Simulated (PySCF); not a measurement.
C₃H₆BNO, SMILES O(B(C#C)N)C. Atoms are numbered in the order given.

```xyz
12

C      1.1326    -2.1689     0.0000
C      0.3786    -1.2140     0.0000
B     -0.5890    -0.0010     0.0000
N     -1.9745    -0.2232     0.0000
O     -0.1380     1.2860     0.0000
C      1.2126     1.6505     0.0000
H      1.7972    -3.0142     0.0000
H     -2.3811    -1.1462     0.0000
H     -2.6362     0.5410     0.0000
H      1.4334     2.2599    -0.8915
H      1.4334     2.2599     0.8915
H      1.8807     0.7737     0.0000
```

Geometry: PBE0-D3(BJ)/def2-SVP. The structure was generated by enumeration, and PubChem lists no compound with its InChIKey, so it may never have been made. The values are those of a single conformer.

These are PySCF with PBE/def2-TZVP values and carry that method's errors.

ESP charges are fitted to the potential on shells at 1.4 to 2.0 van der Waals radii. Atomic charges (e):

```csv
atom,ESP fit,meta-Löwdin
C1,-0.41,-0.18
C2,-0.11,-0.13
B3,0.66,0.24
N4,-1.11,-0.46
O5,-0.29,-0.35
C6,-0.28,-0.13
H7,0.30,0.17
H8,0.44,0.25
H9,0.43,0.24
H10,0.13,0.12
H11,0.13,0.12
H12,0.11,0.11
```

Computed Mayer and Wiberg (Löwdin basis) orders of the bonds:
```json
[
 {"bond": "C1–C2", "Mayer": "2.81", "Wiberg": "2.90"},
 {"bond": "C2–B3", "Mayer": "1.02", "Wiberg": "1.16"},
 {"bond": "B3–N4", "Mayer": "1.34", "Wiberg": "1.80"},
 {"bond": "B3–O5", "Mayer": "1.26", "Wiberg": "1.81"},
 {"bond": "O5–C6", "Mayer": "0.95", "Wiberg": "1.44"},
 {"bond": "C1–H7", "Mayer": "1.00", "Wiberg": "0.92"},
 {"bond": "N4–H8", "Mayer": "0.91", "Wiberg": "0.90"},
 {"bond": "N4–H9", "Mayer": "0.91", "Wiberg": "0.89"},
 {"bond": "C6–H10", "Mayer": "0.97", "Wiberg": "0.93"},
 {"bond": "C6–H11", "Mayer": "0.97", "Wiberg": "0.93"},
 {"bond": "C6–H12", "Mayer": "0.96", "Wiberg": "0.91"}
]
```
